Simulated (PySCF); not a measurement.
These compounds are isomers of formula C3H9N3Si2.

A. `[SiH]1([Si](C#N)(N)N)CC1`
B. SMILES [C@@H]1(C#N)C[Si@@H]1[SiH](N)N
C. `[SiH3]C[SiH2]c1ncn[nH]1`

Spectrum 1. 1H NMR (400 MHz, computed): δ 5.62 (d, 1H), 2.46 (m, 1H), 1.22 (m, 1H), 1.14 (m, 1H), 1.09 (m, 1H), 1.04 (br s, 2H), 0.86 (br s, 2H). 13C{1H} NMR (computed): δ 132.6 (C), 7.9 (CH2), -8.7 (CH).

Spectrum 2. 1H NMR (400 MHz, computed): δ 10.29 (br s, 1H), 8.12 (s, 1H), 4.88 (t, 2H), 4.04 (t, 3H), 0.35 (m, 2H). 13C{1H} NMR (computed): δ 156.4 (CH), 154.0 (C), -15.1 (CH2).

Spectrum 3. 1H NMR (400 MHz, computed): δ 2.14 (m, 1H), 0.68 (m, 2H), 0.59 (m, 2H), 0.56 (br s, 4H). 13C{1H} NMR (computed): δ 128.8 (C), -2.9 (CH2).

PySCF 2.14 calculation with σ from GIAO-PBE0/pcSseg-1 and geometry: GFN2-xTB; one computed conformer, in vacuum, equivalent nuclei averaged, non-relativistic.

Shifts are taken against calculated references (same method and geometry level): 1H (31.72 ppm), 13C (186.93 ppm) against TMS. Where no couplings were computed, multiplicities follow the n + 1 count of equivalent neighbours, and m marks all less simple cases (inequivalent or close neighbours, rings, F or P nearby). Shifts are as computed. Against solution values, carbons near 30 ppm lie about +3 ppm off and those near 130 ppm about +5 ppm. Of 1211 compounds with measured shifts, 218 miss one by over three times the rms of a fit or turn the order of signals round; such compounds aren't used in these exercises. OH and NH positions are gas-phase values without hydrogen bonding to other molecules.

Match each spectrum to its structure.

Answers

1–B, 2–C, 3–A.

- Spectrum 1 (B): 3 13C signals; δC 132.6 is a nitrile carbon; δC 7.9 is a three-membered-ring carbon.
- Spectrum 2 (C): 3 13C signals; δC -15.1 is an sp3 CH2 bonded to 2 Si; δH 10.29 is the hydrogen on a pyrrole-type ring nitrogen.
- Spectrum 3 (A): 2 13C signals; δC 128.8 is a nitrile carbon; δC -2.9 is a three-membered-ring carbon.

Timing: 3 timed runs behind this (PBE0/pcSseg-1 NMR shielding; inputs of 17 atoms) took 58 s to 1.7 min of wall time each, on one thread of Arm Neoverse N1 or Intel Xeon at 2.5 GHz. The hosts were shared with other jobs, which can slow a run.
